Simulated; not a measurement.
C$_{3}$H$_{5}$FSn, SMILES `C=C=[C](F)[SnH3]`, relaxed with RKS PBE-D4/def2-SVP from a rough embedded geometry. The force threshold is 0.03 eV/Å; the program also tests the step.

Charge 0, multiplicity 1. Sn: def2 effective core potential.

Start:

```xyz
10

C     1.378   -1.695   -0.505
C     0.622   -0.971    0.170
C    -0.144   -0.215    0.874
F    -0.325   -0.367    2.164
Sn   -1.043    1.491   -0.041
H     0.977   -2.612   -1.057
H     2.459   -1.528   -0.608
H    -1.992    2.382    1.110
H    -2.102    0.955   -1.405
H     0.170    2.560   -0.702
```

```tsv
step	energy (eV)	largest force (eV/Å)	largest move (Å)
1	-11726.1060	5.452	0.000
2	-11726.2867	1.727	0.192
3	-11726.4003	1.329	0.198
4	-11726.4516	0.292	0.140
5 (rejected)	-11726.4346	0.275	0.200
6	-11726.4852	0.116	0.100
7	-11726.4903	0.070	0.057
8	-11726.4903	0.069	0.000
9	-11726.4908	0.047	0.016
10	-11726.4910	0.009	0.017
```

End:

```xyz
10

C     1.403   -1.772   -0.544
C     0.650   -0.998    0.214
C    -0.121   -0.161    0.881
F    -0.372   -0.301    2.212
Sn   -1.077    1.543   -0.074
H     0.987   -2.650   -1.069
H     2.484   -1.582   -0.673
H    -2.047    2.331    1.114
H    -2.047    0.981   -1.386
H     0.140    2.609   -0.676
```

Hardware: 4 threads of an AMD EPYC 9R45 on a shared host. Wall time 4.9 s, peak host memory 0.17 GiB.
